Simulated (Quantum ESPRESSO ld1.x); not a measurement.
Species: the californium ion Cf27+. Configuration: [Xe] 4f14 5d3 (the NIST ground configuration).

All-electron calculation, scalar-relativistic Kohn-Sham, revPBE, spin-unpolarised, spherical densities, point nucleus. Program: ld1.x of Quantum ESPRESSO 7.5.

Energy parts (eV):
part                      energy
total                  -888632.2
kinetic                1081132.7
electron-nucleus      -2229829.8
Hartree                 273709.3
exchange-correlation    -13644.5

Orbitals (lengths in bohr, moments of r in powers of bohr; <r^-3> diverges for s and p1/2; r(90%) holds 90 % of the orbital's charge):
| orbital | occ. | eigenvalue (eV) | <r^4> | r(90%) | <1/r> | <r^-3> |
|---|---|---|---|---|---|---|
| 1s | 2 | -136572 | 1.378e-07 | 0.0231 | 139.0 | - |
| 2s | 2 | -26764.1 | 0.00001827 | 0.0813 | 32.76 | - |
| 2p | 6 | -21797.9 | 0.00001794 | 0.0809 | 26.21 | 62540 |
| 3s | 2 | -7425.57 | 0.0006413 | 0.197 | 11.99 | - |
| 3p | 6 | -6068.02 | 0.0008087 | 0.209 | 10.17 | 15590 |
| 3d | 10 | -5015.81 | 0.0006289 | 0.197 | 9.365 | 1626 |
| 4s | 2 | -2472.85 | 0.01234 | 0.410 | 5.271 | - |
| 4p | 6 | -2028.37 | 0.01762 | 0.449 | 4.552 | 4293 |
| 4d | 10 | -1625.82 | 0.02127 | 0.473 | 4.121 | 416.1 |
| 4f | 14 | -1215.95 | 0.02091 | 0.474 | 3.797 | 96.64 |
| 5s | 2 | -1062.94 | 0.1699 | 0.786 | 2.543 | - |
| 5p | 6 | -908.073 | 0.2516 | 0.868 | 2.233 | 1287 |
| 5d | 3 | -754.485 | 0.3607 | 0.953 | 1.996 | 119.9 |
| 6s | 0 | -589.191 | 1.436 | 1.33 | 1.454 | - |
| 6p | 0 | -521.992 | 2.050 | 1.46 | 1.307 | 533.5 |

The highest occupied level is 5d at -754.48 eV. The density falls to 0.001 e/bohr^3 at r = 1.52 bohr. For comparison, the ionisation energy in NIST's Atomic Spectra Database is 778 eV (theoretical). In exact Kohn-Sham theory the highest level is minus the ionisation energy, but local and semilocal functionals leave it too shallow, through self-interaction and a potential that decays too fast; potentials with the right tail come closer.

Run on one thread of a shared host, so times are rough (Intel(R) Xeon(R) Processor @ 2.60GHz): 0.8 s of CPU time, 0.84 s wall, 28 iterations on 2149 mesh points.

Beside tabulated values, note that spin-unpolarised runs miss the spin-polarisation part of the exchange energy of open shells, and scalar-relativistic runs lack spin-orbit coupling.
